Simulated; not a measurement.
**Nudged elastic band run: FH6O2W**

input.yaml

```yaml
crystal:
  periodic: [false, false, false]
  atoms:
    - { symbol: W, position_ang: [0.129626, -0.23321, 1.036879] }
    - { symbol: F, position_ang: [-1.713183, 0.19821, 1.41319] }
    - { symbol: O, position_ang: [1.80296, -0.598206, 0.165378] }
    - { symbol: H, position_ang: [2.442143, 0.089875, -0.074307] }
    - { symbol: H, position_ang: [0.223694, 1.296316, 0.263643] }
    - { symbol: H, position_ang: [-0.53186, 0.244371, -0.832019] }
    - { symbol: H, position_ang: [-0.402796, -1.706725, 0.349282] }
    - { symbol: H, position_ang: [-0.679527, -0.553465, -0.80164] }
    - { symbol: O, position_ang: [0.642351, -0.328847, 2.837679] }
    - { symbol: H, position_ang: [0.069291, -0.16132, 3.599317] }
magnetization:
  spin_polarized: true
  initial_magnetization: 1
basis:
  gaussian: { orbitals: def2-SVP }
hamiltonian:
  xc: b3lyp
  dispersion: d4
neb:
  order_check: false
  images: 5
  f_tol: 0.03
  max_iterations: 60
  final_atoms:
    - { symbol: W, position_ang: [0.06056229, -0.26820759, -0.19139863] }
    - { symbol: F, position_ang: [0.94414465, 0.75218175, 2.42254563] }
    - { symbol: O, position_ang: [1.90752914, -0.26166961, 0.01989562] }
    - { symbol: H, position_ang: [2.3836781, -0.07735803, 0.84578943] }
    - { symbol: H, position_ang: [-0.72068871, 1.2522426, -0.32450169] }
    - { symbol: H, position_ang: [-1.11570674, -0.21994978, 1.05662411] }
    - { symbol: H, position_ang: [-0.73841911, -1.75852645, 0.00145584] }
    - { symbol: H, position_ang: [-0.35141175, -0.76328991, -1.76097256] }
    - { symbol: O, position_ang: [0.19567598, -0.15360956, 3.24527919] }
    - { symbol: H, position_ang: [-0.58266485, -0.25481442, 2.64268505] }
  initial_path:
    images:
      - { positions_ang: [[0.129626, -0.23321, 1.036879], [-1.713183, 0.19821, 1.41319], [1.80296, -0.598206, 0.165378], [2.442143, 0.089875, -0.074307], [0.223694, 1.296316, 0.263643], [-0.53186, 0.244371, -0.832019], [-0.402796, -1.706725, 0.349282], [-0.679527, -0.553465, -0.80164], [0.642351, -0.328847, 2.837679], [0.069291, -0.16132, 3.599317]] }
      - { positions_ang: [[0.08193083, -0.18065329, 0.68807565], [-1.13649485, 0.17100927, 1.6359399], [1.84404407, -0.41750573, 0.09709782], [2.38603178, -0.27421323, -0.04198251], [0.13811457, 1.40993012, 0.12021748], [-0.93229616, 0.13199047, -0.54901062], [-0.26648892, -1.73389603, 0.28204516], [-0.46578807, -0.44661599, -1.10847189], [0.44122967, -0.13369762, 3.09340642], [-0.10758392, -0.27934898, 3.74008458]] }
      - { positions_ang: [[0.03423565, -0.12809657, 0.3392723], [-0.5598067, 0.14380855, 1.85868981], [1.88512814, -0.23680546, 0.02881765], [2.32992056, -0.63830145, -0.00965801], [0.05253514, 1.52354425, -0.02320804], [-1.33273231, 0.01960994, -0.26600224], [-0.13018183, -1.76106706, 0.21480832], [-0.25204915, -0.33976697, -1.41530378], [0.24010834, 0.06145175, 3.34913384], [-0.28445885, -0.39737796, 3.88085215]] }
      - { positions_ang: [[-0.01345952, -0.07553986, -0.00953105], [0.01688145, 0.11660782, 2.08143971], [1.92621221, -0.05610519, -0.03946253], [2.27380934, -1.00238968, 0.02266648], [-0.03304429, 1.63715837, -0.16663356], [-1.73316847, -0.09277059, 0.01700614], [0.00612525, -1.78823809, 0.14757147], [-0.03831022, -0.23291796, -1.72213566], [0.03898702, 0.25660113, 3.60486126], [-0.46133377, -0.51540694, 4.02161973]] }
      - { positions_ang: [[0.01121442, -0.13976244, -0.07015357], [0.32596919, 0.3284658, 2.19514168], [1.91998452, -0.12462667, -0.01967648], [2.31043226, -0.6940458, 0.2970408], [-0.2622591, 1.50885312, -0.21925627], [-1.52734789, -0.13516366, 0.36354547], [-0.2420562, -1.77833421, 0.09886626], [-0.1426774, -0.40970861, -1.73508129], [0.09121667, 0.11986423, 3.48500057], [-0.50177746, -0.42854277, 3.56197484]] }
      - { positions_ang: [[0.03588835, -0.20398501, -0.1307761], [0.63505692, 0.54032377, 2.30884366], [1.91375683, -0.19314814, 0.00010957], [2.34705518, -0.38570191, 0.57141512], [-0.4914739, 1.38054786, -0.27187898], [-1.32152732, -0.17755672, 0.71008479], [-0.49023766, -1.76843033, 0.05016105], [-0.24704457, -0.58649926, -1.74802693], [0.14344633, -0.01687266, 3.36513988], [-0.54222115, -0.3416786, 3.10232994]] }
      - { positions_ang: [[0.06056229, -0.26820759, -0.19139863], [0.94414465, 0.75218175, 2.42254563], [1.90752914, -0.26166961, 0.01989562], [2.3836781, -0.07735803, 0.84578943], [-0.72068871, 1.2522426, -0.32450169], [-1.11570674, -0.21994978, 1.05662411], [-0.73841911, -1.75852645, 0.00145584], [-0.35141175, -0.76328991, -1.76097256], [0.19567598, -0.15360956, 3.24527919], [-0.58266485, -0.25481442, 2.64268505]] }
```

Command:

```bash
$ dft run input.yaml --threads 4 --pin off --max-ram 5120MiB --backend cpu --events-out ev --progress --plain --runs-dir out
```

Output, in part (warnings, iteration lines):

```
NEB end point (image 0): max|allowed force component| = 6.651e-3 eV/Å (the criterion of neb.relax_end_points is 1.000e-2)
NEB end point (image 6): max|allowed force component| = 1.715e-2 eV/Å (the criterion of neb.relax_end_points is 1.000e-2)
NEB iter   1: max|band force component| = 9.059e1 eV/Å  barrier→ = 18.8815 eV  barrier← = 12.7863 eV  Δτ_max = 0.1988 Å  (668 SCF iters)
NEB iter   2: max|band force component| = 3.526e1 eV/Å  barrier→ = 9.4494 eV  barrier← = 3.3542 eV  Δτ_max = 0.2000 Å  (278 SCF iters)
NEB iter   3: max|band force component| = 1.924e1 eV/Å  barrier→ = 7.7051 eV  barrier← = 1.6099 eV  Δτ_max = 0.2000 Å  (239 SCF iters)
NEB iter   4: max|band force component| = 7.611e0 eV/Å  barrier→ = 7.0541 eV  barrier← = 0.9589 eV  Δτ_max = 0.2000 Å  (234 SCF iters)
NEB iter   5: max|band force component| = 6.369e0 eV/Å  barrier→ = 6.7503 eV  barrier← = 0.6551 eV  Δτ_max = 0.2000 Å  (233 SCF iters)
NEB iter   6: max|band force component| = 4.520e0 eV/Å  barrier→ = 6.8975 eV  barrier← = 0.8023 eV  Δτ_max = 0.2000 Å  (233 SCF iters)
NEB iter   7: max|band force component| = 2.834e0 eV/Å  barrier→ = 6.6292 eV  barrier← = 0.5340 eV  Δτ_max = 0.2000 Å  (283 SCF iters)
NEB iter   8: max|band force component| = 1.453e0 eV/Å  barrier→ = 6.5400 eV  barrier← = 0.4448 eV  Δτ_max = 0.2000 Å  (228 SCF iters)
NEB iter   9: max|band force component| = 9.156e-1 eV/Å  barrier→ = 6.4544 eV  barrier← = 0.3592 eV  Δτ_max = 0.2000 Å  (229 SCF iters)
NEB iter  10: max|band force component| = 6.876e-1 eV/Å  barrier→ = 6.3904 eV  barrier← = 0.2952 eV  Δτ_max = 0.1983 Å  (265 SCF iters)
NEB iter  11: max|band force component| = 1.661e0 eV/Å  barrier→ = 6.3913 eV  barrier← = 0.2961 eV  Δτ_max = 0.1008 Å  (258 SCF iters)
NEB iter  12: max|band force component| = 9.576e-1 eV/Å  barrier→ = 6.3557 eV  barrier← = 0.2605 eV  Δτ_max = 0.1014 Å  (333 SCF iters)
NEB iter  13: max|band force component| = 4.478e-1 eV/Å  barrier→ = 6.3242 eV  barrier← = 0.2290 eV  CI = image 4  Δτ_max = 0.1983 Å  (295 SCF iters)
NEB iter  14: max|band force component| = 9.054e-1 eV/Å  barrier→ = 6.3146 eV  barrier← = 0.2194 eV  CI = image 4  Δτ_max = 0.1019 Å  (302 SCF iters)
NEB iter  15: max|band force component| = 7.817e-1 eV/Å  barrier→ = 6.2976 eV  barrier← = 0.2023 eV  CI = image 4  Δτ_max = 0.1027 Å  (252 SCF iters)
NEB iter  16: max|band force component| = 6.274e-1 eV/Å  barrier→ = 6.2907 eV  barrier← = 0.1955 eV  CI = image 4  Δτ_max = 0.1020 Å  (295 SCF iters)
NEB iter  17: max|band force component| = 5.865e-1 eV/Å  barrier→ = 6.2930 eV  barrier← = 0.1978 eV  CI = image 4  Δτ_max = 0.1012 Å  (249 SCF iters)
NEB iter  18: max|band force component| = 5.583e-1 eV/Å  barrier→ = 6.2939 eV  barrier← = 0.1987 eV  CI = image 4  Δτ_max = 0.1019 Å  (239 SCF iters)
NEB iter  19: max|band force component| = 3.872e-1 eV/Å  barrier→ = 6.2916 eV  barrier← = 0.1964 eV  CI = image 4  Δτ_max = 0.1024 Å  (232 SCF iters)
NEB iter  20: max|band force component| = 4.298e-1 eV/Å  barrier→ = 6.2955 eV  barrier← = 0.2003 eV  CI = image 4  Δτ_max = 0.0510 Å  (240 SCF iters)
NEB iter  21: max|band force component| = 5.840e-1 eV/Å  barrier→ = 6.2952 eV  barrier← = 0.2000 eV  CI = image 4  Δτ_max = 0.0252 Å  (238 SCF iters)
NEB iter  22: max|band force component| = 5.374e-1 eV/Å  barrier→ = 6.2952 eV  barrier← = 0.2000 eV  CI = image 4  Δτ_max = 0.0254 Å  (335 SCF iters)
NEB iter  23: max|band force component| = 3.761e-1 eV/Å  barrier→ = 6.2951 eV  barrier← = 0.1999 eV  CI = image 4  Δτ_max = 0.0252 Å  (301 SCF iters)
NEB iter  24: max|band force component| = 3.564e-1 eV/Å  barrier→ = 6.2952 eV  barrier← = 0.1999 eV  CI = image 4  Δτ_max = 0.0253 Å  (296 SCF iters)
NEB iter  25: max|band force component| = 3.654e-1 eV/Å  barrier→ = 6.2955 eV  barrier← = 0.2002 eV  CI = image 4  Δτ_max = 0.0250 Å  (299 SCF iters)
NEB iter  26: max|band force component| = 3.833e-1 eV/Å  barrier→ = 6.2960 eV  barrier← = 0.2008 eV  CI = image 4  Δτ_max = 0.0252 Å  (302 SCF iters)
NEB iter  27: max|band force component| = 4.014e-1 eV/Å  barrier→ = 6.2966 eV  barrier← = 0.2014 eV  CI = image 4  Δτ_max = 0.0251 Å  (259 SCF iters)
NEB iter  28: max|band force component| = 4.373e-1 eV/Å  barrier→ = 6.2979 eV  barrier← = 0.2026 eV  CI = image 4  Δτ_max = 0.0250 Å  (304 SCF iters)
NEB iter  29: max|band force component| = 4.684e-1 eV/Å  barrier→ = 6.2989 eV  barrier← = 0.2037 eV  CI = image 4  Δτ_max = 0.0505 Å  (303 SCF iters)
NEB iter  30: max|band force component| = 5.107e-1 eV/Å  barrier→ = 6.2993 eV  barrier← = 0.2041 eV  CI = image 4  Δτ_max = 0.1009 Å  (252 SCF iters)
NEB iter  31: max|band force component| = 5.494e-1 eV/Å  barrier→ = 6.2973 eV  barrier← = 0.2021 eV  CI = image 4  Δτ_max = 0.1002 Å  (256 SCF iters)
NEB iter  32: max|band force component| = 8.464e-1 eV/Å  barrier→ = 6.3115 eV  barrier← = 0.2163 eV  CI = image 4  Δτ_max = 0.1004 Å  (284 SCF iters)
NEB iter  33: max|band force component| = 7.913e-1 eV/Å  barrier→ = 6.3040 eV  barrier← = 0.2088 eV  CI = image 4  Δτ_max = 0.2000 Å  (296 SCF iters)
NEB iter  34: max|band force component| = 7.338e-1 eV/Å  barrier→ = 6.2968 eV  barrier← = 0.2015 eV  CI = image 4  Δτ_max = 0.2000 Å  (300 SCF iters)
NEB iter  35: max|band force component| = 5.397e-1 eV/Å  barrier→ = 6.2919 eV  barrier← = 0.1967 eV  CI = image 4  Δτ_max = 0.2000 Å  (304 SCF iters)
NEB iter  36: max|band force component| = 1.077e0 eV/Å  barrier→ = 6.2733 eV  barrier← = 0.1781 eV  CI = image 4  Δτ_max = 0.1017 Å  (325 SCF iters)
NEB iter  37: max|band force component| = 3.320e-1 eV/Å  barrier→ = 6.2635 eV  barrier← = 0.1683 eV  CI = image 4  Δτ_max = 0.2000 Å  (300 SCF iters)
NEB iter  38: max|band force component| = 6.580e-1 eV/Å  barrier→ = 6.2465 eV  barrier← = 0.1513 eV  CI = image 4  Δτ_max = 0.1004 Å  (308 SCF iters)
NEB iter  39: max|band force component| = 5.208e-1 eV/Å  barrier→ = 6.2449 eV  barrier← = 0.1497 eV  CI = image 4  Δτ_max = 0.1003 Å  (308 SCF iters)
NEB iter  40: max|band force component| = 3.594e-1 eV/Å  barrier→ = 6.2443 eV  barrier← = 0.1491 eV  CI = image 4  Δτ_max = 0.1009 Å  (318 SCF iters)
NEB iter  41: max|band force component| = 3.200e-1 eV/Å  barrier→ = 6.2446 eV  barrier← = 0.1494 eV  CI = image 4  Δτ_max = 0.1004 Å  (306 SCF iters)
NEB iter  42: max|band force component| = 3.411e-1 eV/Å  barrier→ = 6.2470 eV  barrier← = 0.1518 eV  CI = image 4  Δτ_max = 0.1002 Å  (298 SCF iters)
NEB iter  43: max|band force component| = 4.029e-1 eV/Å  barrier→ = 6.2497 eV  barrier← = 0.1545 eV  CI = image 4  Δτ_max = 0.1001 Å  (309 SCF iters)
NEB iter  44: max|band force component| = 3.843e-1 eV/Å  barrier→ = 6.2518 eV  barrier← = 0.1566 eV  CI = image 4  Δτ_max = 0.0999 Å  (351 SCF iters)
NEB iter  45: max|band force component| = 3.834e-1 eV/Å  barrier→ = 6.2535 eV  barrier← = 0.1583 eV  CI = image 4  Δτ_max = 0.0996 Å  (358 SCF iters)
NEB iter  46: max|band force component| = 3.206e-1 eV/Å  barrier→ = 6.2553 eV  barrier← = 0.1601 eV  CI = image 4  Δτ_max = 0.0993 Å  (369 SCF iters)
NEB iter  47: max|band force component| = 3.311e-1 eV/Å  barrier→ = 6.2571 eV  barrier← = 0.1619 eV  CI = image 4  Δτ_max = 0.1001 Å  (357 SCF iters)
NEB iter  48: max|band force component| = 3.499e-1 eV/Å  barrier→ = 6.2592 eV  barrier← = 0.1639 eV  CI = image 4  Δτ_max = 0.0997 Å  (359 SCF iters)
NEB iter  49: max|band force component| = 3.861e-1 eV/Å  barrier→ = 6.2614 eV  barrier← = 0.1662 eV  CI = image 4  Δτ_max = 0.0994 Å  (354 SCF iters)
NEB iter  50: max|band force component| = 4.241e-1 eV/Å  barrier→ = 6.2638 eV  barrier← = 0.1686 eV  CI = image 4  Δτ_max = 0.1949 Å  (322 SCF iters)
NEB iter  51: max|band force component| = 5.291e-1 eV/Å  barrier→ = 6.2703 eV  barrier← = 0.1751 eV  CI = image 4  Δτ_max = 0.1943 Å  (361 SCF iters)
NEB iter  52: max|band force component| = 6.784e-1 eV/Å  barrier→ = 6.2808 eV  barrier← = 0.1856 eV  CI = image 4  Δτ_max = 0.1931 Å  (348 SCF iters)
NEB iter  53: max|band force component| = 8.921e-1 eV/Å  barrier→ = 6.3013 eV  barrier← = 0.2061 eV  CI = image 4  Δτ_max = 0.1925 Å  (316 SCF iters)
NEB iter  54: max|band force component| = 1.250e0 eV/Å  barrier→ = 6.3407 eV  barrier← = 0.2455 eV  CI = image 4  Δτ_max = 0.1934 Å  (351 SCF iters)
NEB iter  55: max|band force component| = 1.403e0 eV/Å  barrier→ = 6.3675 eV  barrier← = 0.2723 eV  CI = image 4  Δτ_max = 0.1939 Å  (356 SCF iters)
NEB iter  56: max|band force component| = 1.167e0 eV/Å  barrier→ = 6.3718 eV  barrier← = 0.2766 eV  CI = image 4  Δτ_max = 0.1994 Å  (309 SCF iters)
NEB iter  57: max|band force component| = 1.062e0 eV/Å  barrier→ = 6.3573 eV  barrier← = 0.2621 eV  CI = image 4  Δτ_max = 0.1940 Å  (315 SCF iters)
NEB iter  58: max|band force component| = 8.554e-1 eV/Å  barrier→ = 6.3487 eV  barrier← = 0.2535 eV  CI = image 4  Δτ_max = 0.2000 Å  (295 SCF iters)
NEB iter  59: max|band force component| = 1.074e0 eV/Å  barrier→ = 6.3370 eV  barrier← = 0.2418 eV  CI = image 4  Δτ_max = 0.1003 Å  (315 SCF iters)
NEB iter  60: max|band force component| = 9.337e-1 eV/Å  barrier→ = 6.3247 eV  barrier← = 0.2295 eV  CI = image 4  Δτ_max = 0.1009 Å  (251 SCF iters)
Error: NEB band did not converge after 60 iterations: max|band force component| = 9.34e-1 eV/Å (threshold 3.0e-2); raise `neb.max_iterations` in a new run, which can start from the last band evaluated (`neb.initial_path`, with `crystal.atoms` and `neb.final_atoms` set to its first and last images), …
```

The run ended unconverged. The band didn't meet its force threshold, so its energies are provisional: the largest band force was still 0.93 eV/Å, and over the last iterations the top moved between 6.32 and 6.35 eV. Neighbouring images lie up to 3.3 Å apart, so the band is torn or far too coarse.

Final band (atoms are numbered from 1 in the order of the input):

```json
{"image": "0", "path coordinate (Å)": "0.00", "energy (kcal/mol)": "0.0", "W1–F2 (Å)": "1.93", "W1–O9 (Å)": "1.87", "H6–H8 (Å)": "0.81"}
{"image": "1", "path coordinate (Å)": "2.76", "energy (kcal/mol)": "29.5", "W1–F2 (Å)": "1.91", "W1–O9 (Å)": "2.02", "H6–H8 (Å)": "0.80"}
{"image": "2", "path coordinate (Å)": "5.51", "energy (kcal/mol)": "87.8", "W1–F2 (Å)": "1.90", "W1–O9 (Å)": "4.19", "H6–H8 (Å)": "2.01"}
{"image": "3", "path coordinate (Å)": "8.27", "energy (kcal/mol)": "114.5", "W1–F2 (Å)": "2.04", "W1–O9 (Å)": "4.66", "H6–H8 (Å)": "2.79"}
{"image": "4", "path coordinate (Å)": "11.03", "energy (kcal/mol)": "145.9", "W1–F2 (Å)": "4.50", "W1–O9 (Å)": "5.43", "H6–H8 (Å)": "3.01"}
{"image": "5", "path coordinate (Å)": "14.33", "energy (kcal/mol)": "143.2", "W1–F2 (Å)": "4.15", "W1–O9 (Å)": "4.34", "H6–H8 (Å)": "3.00"}
{"image": "6", "path coordinate (Å)": "17.63", "energy (kcal/mol)": "140.6", "W1–F2 (Å)": "2.94", "W1–O9 (Å)": "3.44", "H6–H8 (Å)": "2.97"}
```

Run time: 14 min on 4 threads of Arm Neoverse V2, with other jobs on the host, peak memory 0.43 GiB.
